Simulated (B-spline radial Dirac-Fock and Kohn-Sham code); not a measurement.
**Atomic SCF run for U⁷⁺**

ΔSCF core binding energies without Breit or QED terms, calculated with a radial B-spline solver. Keys: rel is the Hamiltonian (dirac, or spin-free x2c and nr, where L3 and M5 stand for the whole 2p and 3d shells), method is hf or an exchange,correlation pair (spin-unpolarised, also for the hole states), nuc the nuclear model, radius_factor scales its radius, rmax is the box in bohr, h the logarithmic mesh step, order the B-spline order, points the quadrature points per cell, c_factor scales the speed of light, and damp, ndamp, maxit and tol steer the iteration. The run stops when the commutator error falls below 10·tol·max(1, Z/10), or the numerical noise floor, and the energy has settled to about 1e-8 Ha; the virial ratio is −V/T.

Input (task.json):

```json
{"items": [{"Z": 92, "q": 7, "cfg": [[1, 0, 2], [2, 0, 2], [2, 1, 6], [3, 0, 2], [3, 1, 6], [3, 2, 10], [4, 0, 2], [4, 1, 6], [4, 2, 10], [4, 3, 14], [5, 0, 2], [5, 1, 6], [5, 2, 10], [6, 0, 2], [6, 1, 5]], "A": 238, "rrms": 5.8571, "do": "settings", "holes": ["K", "L3", "M5"],
  "settings": [{"rel": "nr", "method": "hf", "nuc": "fermi", "radius_factor": 1.0, "rmax": 45.0, "h": 0.3, "order": 8, "points": 10, "c_factor": 2.0, "maxit": 60, "damp": 0.8, "ndamp": 3, "tol": 1e-08}]}]}
```

Command: `python xray2_run.py task.json out`

Ground-state iterations:

```
iter   energy (Ha)        error
   1   -25630.13776906  4.04e+00
   2   -25648.84370325  6.90e-01
   3   -25651.41789687  4.72e-01
   4   -25652.68390893  3.23e-01
   5   -25653.57357135  2.26e-01
   6   -25653.91762627  1.08e-02
   7   -25653.91829925  1.64e-03
   8   -25653.91832588  1.13e-04
   9   -25653.91832595  1.53e-05
  10   -25653.91832596  4.12e-07
```

The ground state converged in 10 iterations, with total energy -25653.91833 Ha, virial ratio 2.00000 and highest orbital energy -102.95 eV. ΔSCF binding energies: K (1s) 101150.0 eV, L3 (2p3/2) 17156.9 eV, M5 (3d5/2) 3769.3 eV.
